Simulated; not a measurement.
Spin states of CHF (F[CH]). Each multiplicity (1, 3) was relaxed separately, from its own r2SCANh/def2-TZVP geometry; that of the singlet:

```xyz
3

F      1.0241    -0.1658     0.0034
C     -0.1166     0.4749     0.0110
H     -0.9075    -0.3092    -0.0144
```

Charge 0. Energies are electronic, without zero-point terms. Only these multiplicities were tried. The multiplicity alone is fixed; the spatial state is the one that the search reached.

Problem. Give the order of the spin states from frozen-core CCSD(T)/def2-TZVP (restricted for the singlet, unrestricted otherwise).

Solution. Singlet < triplet. The singlet lies lowest; the triplet follows 14.2 kcal/mol above it.

```tsv
state	ΔE (kcal/mol)	<S²> of the reference	point group	bonding	Hessian
singlet	0.0	0.00	Cs	same bonds	minimum
triplet	14.2	2.01	Cs	same bonds	minimum
```

- singlet: Distances (Å): F1–C2 1.312, C2–H3 1.125; angles (°): F1–C2–H3 102.4.
- triplet: Distances (Å): F1–C2 1.316, C2–H3 1.089; angles (°): F1–C2–H3 121.4.

singlet: The log notes that the restricted HF determinant, a minimum among restricted ones, is lowered by spin polarisation, as is common in HF with low-lying triplets, stretched bonds or diradicals.
